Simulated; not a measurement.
Results of a calculation; reference values are marked as such.
All-electron atom: Hs II in [Rn] 5f14 6d5 7s2.

Level of theory: non-relativistic Kohn-Sham, r2SCAN, spin-polarised, spherical densities, point nucleus; open shells are filled with parallel spins first (spin-orbit coupling, left out, can overturn this in heavy ions); meta-GGA in the generalised Kohn-Sham scheme; relativity is left out, which matters for an element this heavy (a radial shooting solver on a logarithmic mesh with Libxc functionals).

Energy parts (eV):
| part | energy |
|---|---|
| total | -1022042.83 |
| kinetic | 1021870.19 |
| electron-nucleus | -2422738.18 |
| Hartree | 394249.44 |
| exchange-correlation | -15424.28 |

Orbitals (lengths in bohr, moments of r in powers of bohr; r(max) is where P^2 peaks; r(90%) holds 90 % of the orbital's charge):
| orbital | occ. | eigenvalue (eV) | r(max) | <r^4> | <1/r> | r(90%) |
|---|---|---|---|---|---|---|
| 1s up | 1 | -140280.1 | 0.009293 | 1.718e-07 | 107.4 | 0.0248 |
| 1s down | 1 | -140280.1 | 0.009293 | 1.718e-07 | 107.4 | 0.0248 |
| 2s up | 1 | -25184.63 | 0.05004 | 0.00002619 | 25.66 | 0.0890 |
| 2s down | 1 | -25184.33 | 0.05004 | 0.00002619 | 25.66 | 0.0890 |
| 2p up | 3 | -24488.69 | 0.03867 | 0.00001609 | 25.70 | 0.0789 |
| 2p down | 3 | -24488.47 | 0.03867 | 0.00001609 | 25.70 | 0.0789 |
| 3s up | 1 | -6716.715 | 0.1339 | 0.0008011 | 10.26 | 0.208 |
| 3s down | 1 | -6716.656 | 0.1339 | 0.0008011 | 10.26 | 0.208 |
| 3p up | 3 | -6364.855 | 0.1250 | 0.0006842 | 10.22 | 0.201 |
| 3p down | 3 | -6364.799 | 0.1250 | 0.0006842 | 10.22 | 0.201 |
| 3d up | 5 | -5707.832 | 0.09692 | 0.0004227 | 10.19 | 0.179 |
| 3d down | 5 | -5707.679 | 0.09692 | 0.0004227 | 10.19 | 0.179 |
| 4s up | 1 | -1863.723 | 0.2858 | 0.01371 | 4.807 | 0.420 |
| 4s down | 1 | -1863.654 | 0.2858 | 0.01371 | 4.807 | 0.420 |
| 4p up | 3 | -1691.500 | 0.2814 | 0.01366 | 4.734 | 0.421 |
| 4p down | 3 | -1691.400 | 0.2814 | 0.01365 | 4.734 | 0.421 |
| 4d up | 5 | -1368.513 | 0.2675 | 0.01310 | 4.601 | 0.418 |
| 4d down | 5 | -1368.341 | 0.2675 | 0.01310 | 4.601 | 0.418 |
| 4f up | 7 | -915.5450 | 0.2207 | 0.01089 | 4.412 | 0.401 |
| 4f down | 7 | -915.3672 | 0.2207 | 0.01089 | 4.412 | 0.401 |
| 5s up | 1 | -447.5833 | 0.5647 | 0.2043 | 2.333 | 0.823 |
| 5s down | 1 | -447.2482 | 0.5648 | 0.2045 | 2.332 | 0.823 |
| 5p up | 3 | -373.3994 | 0.5747 | 0.2330 | 2.249 | 0.852 |
| 5p down | 3 | -373.0787 | 0.5749 | 0.2330 | 2.247 | 0.852 |
| 5d up | 5 | -239.5239 | 0.5966 | 0.3205 | 2.067 | 0.925 |
| 5d down | 5 | -239.1910 | 0.5969 | 0.3192 | 2.066 | 0.924 |
| 5f up | 7 | -72.1868 | 0.6482 | 0.7994 | 1.697 | 1.16 |
| 5f down | 7 | -71.5751 | 0.6481 | 0.7653 | 1.703 | 1.15 |
| 6s up | 1 | -77.1460 | 1.171 | 4.680 | 1.014 | 1.80 |
| 6s down | 1 | -74.1126 | 1.163 | 4.425 | 1.031 | 1.78 |
| 6p up | 3 | -54.2723 | 1.255 | 6.980 | 0.9196 | 2.00 |
| 6p down | 3 | -50.7119 | 1.242 | 6.643 | 0.9369 | 1.97 |
| 6d up | 5 | -19.5225 | 1.532 | 24.37 | 0.6940 | 2.73 |
| 6d down | 0 | -15.3978 | 1.508 | 31.08 | 0.6866 | 2.89 |
| 7s up | 1 | -12.1649 | 2.804 | 178.3 | 0.3985 | 4.51 |
| 7s down | 1 | -10.9167 | 2.992 | 250.3 | 0.3565 | 4.92 |

The highest occupied level is 7s down at -10.917 eV. The configuration is held as typed, so some empty levels lie below it. Spin moment in Bohr magnetons: 5.

Run time: the run behind this took 0.29 s (wall time) on one thread (processor not recorded).
